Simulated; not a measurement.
Level of theory: the program with frozen-core CCSDT(Q)/6-31g // PBE0-D3(BJ)/def2-TZVP.

Input:
```yaml
crystal:
  periodic: [false, false, false]
  atoms:
    - { symbol: Si, position_ang: [0.846614, 0.563358, 0.201846] }
    - { symbol: S, position_ang: [-1.053716, -0.239311, 0.664777] }
    - { symbol: H, position_ang: [1.877246, -0.361539, -0.365437] }
    - { symbol: H, position_ang: [-1.670144, 0.037492, -0.501186] }
basis:
  gaussian: { orbitals: "6-31g" }
correlation:
  method: ccsdt_q
magnetization:
  spin_polarized: true
  initial_magnetization: 2
```

Output:

```
Functional definition: HF
626 factors; integrals over basis functions are off by at most 1.0e-7 eV
mean field evaluation 1: about -18706.0010 eV, gradient 8.1e0 eV
mean field evaluation 2: about -18706.0048 eV, gradient 8.1e0 eV
mean field evaluation 4: about -18706.9499 eV, gradient 1.3e0 eV
mean field evaluation 8: about -18707.0177 eV, gradient 5.4e-4 eV
mean field evaluation 16: about -18706.9444 eV, gradient 1.3e0 eV
mean field evaluation 32: about -18703.4016 eV, gradient 2.0e-2 eV
mean field -18707.01824463 eV, -687.4702404177 hartree, gradient 2.6e-6 eV, S^2 2.006332; 0 other end points of the search recorded, 0 dependent functions left out
10 core orbitals not correlated
reference -18707.01824463 eV, -687.4702404177 hartree; 7, 5 occupied and 13, 15 virtual orbitals, 626 factors
second order -2.24628595 eV of doubles, -0.00000000 eV of singles
cycle   1  -2.63904093 eV  change   -3.9e-1 eV  update   6.6e-2
cycle   2  -2.85103951 eV  change   -2.1e-1 eV  update   2.9e-2
cycle   3  -2.91543931 eV  change   -6.4e-2 eV  update   1.6e-2
cycle   4  -2.92132450 eV  change   -5.9e-3 eV  update   7.0e-3
cycle   5  -2.92113940 eV  change    1.9e-4 eV  update   3.6e-3
cycle   6  -2.92152701 eV  change   -3.9e-4 eV  update   1.7e-3
cycle   7  -2.92170499 eV  change   -1.8e-4 eV  update   7.0e-4
cycle   8  -2.92178933 eV  change   -8.4e-5 eV  update   3.1e-4
cycle   9  -2.92181131 eV  change   -2.2e-5 eV  update   1.2e-4
cycle  10  -2.92177517 eV  change    3.6e-5 eV  update   5.1e-5
cycle  11  -2.92178393 eV  change   -8.8e-6 eV  update   2.2e-5
cycle  12  -2.92178835 eV  change   -4.4e-6 eV  update   1.1e-5
cycle  13  -2.92179153 eV  change   -3.2e-6 eV  update   5.4e-6
cycle  14  -2.92179184 eV  change   -3.1e-7 eV  update   2.5e-6
cycle  15  -2.92179130 eV  change    5.4e-7 eV  update   1.1e-6
perturbative correction -0.00277704 eV, -0.0001020542 hartree
Total energy: -18709.94281297 eV, -687.5777163218 hartree
```
